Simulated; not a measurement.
Consider the ligand exchange at a B–N bond: `BN([SiH3])[SiH2]C` + `CNCF` → `BN(C)CF` + `C[SiH2]N[SiH3]`.

Calculated with an electronic-structure code (gas phase, PBE0-D4/def2-TZVP geometries, no zero-point term in ΔE). CCSD(T)/CBS adds triple-zeta CCSD(T) − MP2 to the extrapolated MP2 energy (def2 sets, frozen cores). DFT in def2-TZVPP. B3LYP here is the variant with VWN-RPA as its local correlation; programs differ in this. Each species was taken in one conformer, which may not be the lowest.

```
  level  ΔE (kJ/mol)
ωB97X-V        -14.6
 r2SCAN        -15.5
   PBE0        -16.6
  B3LYP        -18.2
```

Q: What does CCSD(T)/CBS give? (An estimate is asked.)

A: Computed: -15.9 kJ/mol. The listed levels differ from it by 1.3, 0.4, -0.7, -2.3 kJ/mol.

Largest T1 diagnostic among the species: 0.012.

The D4 term adds +4.0 kJ/mol with B3LYP and +2.3 kJ/mol with PBE0; it sums over pairs of atoms, weighted by their polarisabilities, and B3LYP, whose exchange is more repulsive, gets the larger term.

CCSD(T)/CBS has its own doubt, a few kJ/mol and more with outer-core shells, so smaller differences from it don't rank the levels.

Wall times of runs on species here: PBE0-D4/def2-TZVP vibrational analysis (3 runs), 90 s to 1.8 min each. They ran on 2 to 4 threads of various AMD EPYC and Intel Xeon processors, plus one NVIDIA H100 GPU for one of the runs. Shared hosts and GPUs; development build.
